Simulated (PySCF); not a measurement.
All of these have the formula C8H9N. Method used: TDDFT CAM-B3LYP/def2-SVPD, vertical, gas phase, core orbitals frozen in the response in PySCF 2.14.0, density-fitted response routines. Geometries: PBE0-D3(BJ)/def2-SVP; one conformer of each isolated species.

A. `[H]/N=C\C1=CC=CCC=C1`
B. `C1(/C=N\[H])=CC=CC21CC2`
C. `C=C1C[C@H](CC#N)C1=C`

Lowest singlet levels (six at most, fewer where fewer were computed) with oscillator strengths:

1. 236 nm (f 0.297); 190 nm (f 0.003); 188 nm (f 0.003); 181 nm (f 0.005); 175 nm (f 0.103); 173 nm (f 0.051)
2. 280 nm (f 0.195); 262 nm (f 0.007); 247 nm (f 0.017); 212 nm (f 0.329); 192 nm (f 0.031); 189 nm (f 0.017)
3. 295 nm (f 0.211); 271 nm (f 0.003); 220 nm (f 0.122); 198 nm (f 0.127); 194 nm (f 0.004); 184 nm (f 0.001)

Question: Match each spectrum to its molecule.

Answer: 1 = C, 2 = A, 3 = B.
- A: S1 at 4.43 eV, HOMO→LUMO (92%); Löwdin shares by element: HOMO carbon 58% or more (atoms not listed hold the other 42%); LUMO carbon 49% or more, nitrogen 12% (atoms not listed hold the other 39%); HOMO -7.93 and LUMO -0.77 eV.
- B: S1 at 4.21 eV, HOMO→LUMO (98%); Löwdin shares by element: HOMO carbon 72% or more (atoms not listed hold the other 28%); LUMO carbon 43% or more, nitrogen 15% (atoms not listed hold the other 43%); HOMO -7.62 and LUMO -0.71 eV.
- C: S1 at 5.26 eV, HOMO→LUMO (98%); Löwdin shares by element: HOMO carbon 83% or more (atoms not listed hold the other 17%); LUMO carbon 70% or more (atoms not listed hold the other 30%); HOMO -8.16 and LUMO -0.39 eV.

Timing: 3 timed runs behind this (TDDFT CAM-B3LYP/def2-SVPD; inputs of 18 atoms) took 47 s to 1.8 min of wall time each, on one thread of AMD EPYC 9R14 (where recorded). Some hosts were shared with other jobs.
